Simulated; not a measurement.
Values are calculated unless marked as measured or tabulated.
Problem. All-electron atom: Bk2+ in [Rn] 5f8 6d1 (not the ground configuration). Level of theory: Dirac Kohn-Sham, LDA (Slater exchange, Perdew-Wang correlation), spin-unpolarised, spherical densities, finite nucleus; open shells are shared between the two j in proportion to 2j + 1; Fermi nuclear charge, rms radius 5.82 fm (estimated from 0.836 A^(1/3) + 0.57 fm) (a radial shooting solver on a logarithmic mesh with Libxc functionals). Some entries of the table are withheld. Estimate them.

orbital     occ.  eigenvalue (eV)  <r> (bohr)
1s1/2          2              (1)     0.01261
2s1/2          2        -25107.10     0.05206
2p1/2          2        -24295.16     0.04178
2p3/2          4        -19304.31     0.05271
3s1/2          2        -6457.797      0.1359
3p1/2          2        -6078.699      0.1271
3p3/2          4        -4912.989      0.1467
3d3/2          4        -4308.594      0.1261
3d5/2          6        -4079.323      0.1318
4s1/2          2        -1707.753      0.2939
4p1/2          2        -1532.554      0.2910
4p3/2          4        -1220.298      0.3290
4d3/2          4        -940.7745         (2)
4d5/2          6        -884.4323         (3)
4f5/2          6        -515.8902         (4)
4f7/2          8        -500.5556         (5)
5s1/2          2              (6)      0.6015
5p1/2          2        -330.9842      0.6211
5p3/2          4        -251.8279      0.7016
5d3/2          4        -146.9463      0.7724
5d5/2          6        -135.1338      0.8002
6s1/2          2         -71.9234       1.319
6p1/2          2         -50.6477       1.465
6p3/2          4         -37.7956       1.716
5f5/2    3.42857              (7)       1.161
5f7/2    4.57143              (8)       1.197
6d3/2        0.4         -15.3530         (9)
6d5/2        0.6         -14.4946        (10)

Solution. 
(1) 1s1/2 eigenvalue (eV): -131623.1
(2) 4d3/2 <r> (bohr): 0.3235
(3) 4d5/2 <r> (bohr): 0.3346
(4) 4f5/2 <r> (bohr): 0.3190
(5) 4f7/2 <r> (bohr): 0.3243
(6) 5s1/2 eigenvalue (eV): -402.2247
(7) 5f5/2 eigenvalue (eV): -22.5259
(8) 5f7/2 eigenvalue (eV): -20.9596
(9) 6d3/2 <r> (bohr): 2.501
(10) 6d5/2 <r> (bohr): 2.621

Time and hardware: the run behind this took 0.19 s of wall time on one thread (processor not recorded).
